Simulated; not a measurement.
Compare A (`BC(C)N=C=C`) with its isomer B (`B/C(=C\C)N=C`).

Isolated molecules relaxed with PBE0-D4/def2-TZVP; ΔE leaves out vibrations. CCSD(T)/CBS adds triple-zeta CCSD(T) − MP2 to the extrapolated MP2 energy (def2 sets, frozen cores). DFT in def2-TZVPP. B3LYP here is the variant with VWN-RPA as its local correlation; programs differ in this. Each species was taken in one conformer, which may not be the lowest.

Problem. Which isomer does CCSD(T)/CBS put lower? Give the gap. (An estimate is asked.)

Solution. The program gave: B, by 43.0 kJ/mol.

Problem. Give E(B) − E(A) in kJ/mol with PBE-D4, MP2/def2-TZVPP, B3LYP, B3LYP-D4, r2SCAN-D4, HF/def2-TZVPP, CCSD(T)/def2-TZVPP. (Estimate.)

Solution. Computed: PBE-D4 -34.2, MP2/def2-TZVPP -36.9, B3LYP -34.2, B3LYP-D4 -37.0, r2SCAN-D4 -30.8, HF/def2-TZVPP -36.3, CCSD(T)/def2-TZVPP -42.5. None reverses the order clearly.

Largest T1 diagnostic: 0.013.

Wall times of runs on species here (14 atoms): PBE-D4/def2-TZVPP single point (2 runs), 2 to 3 s each; CCSD(T)/def2-TZVPP single point (2 runs), 6.2 to 14 min each. They ran on 4 threads of Arm Neoverse V2 or Intel Xeon Platinum 8559C. The hosts were shared, and the program was a development build.
